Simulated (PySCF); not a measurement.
B(F)2(OH)(HOMe) (CH5BF2O2), SMILES OC.FB(O)F (of its parts, which are bonded in the computed structure), neutral, multiplicity 1.

Coordinates come from a PBE-D3(BJ)/def2-SVP optimisation. The structure was generated by enumeration; whether it is a known compound was not checked. Other conformers were not sampled.

Two levels are set side by side: TDDFT-PBE/def2-SVPD (PySCF) and TDDFT-M06-2X/def2-SVPD (PySCF). Vertical, same geometry. The lowest singlet is HOMO→LUMO 99 % with PBE and HOMO→LUMO 47 %, HOMO−1→LUMO 32 %, HOMO−1→LUMO+1 7 % with the other functional; states are paired by order. Differences are taken from unrounded values.

```json
[
 {"quantity": "lowest singlet excitation (eV)", "TDDFT-M06-2X": "8.21", "TDDFT-PBE": "6.83", "TDDFT-PBE minus TDDFT-M06-2X": "-1.37"},
 {"quantity": "lowest triplet excitation (TDA) (eV)", "TDDFT-M06-2X": "7.93", "TDDFT-PBE": "6.69", "TDDFT-PBE minus TDDFT-M06-2X": "-1.23"}
]
```

Functionals without exact exchange tend to place singlet excitations lower, as here. Differences between two approximate levels are no errors against the true value.

Rough cost on one machine, each run with all the roots and properties that it gave: TDDFT-M06-2X against TDDFT-PBE about 20 times.
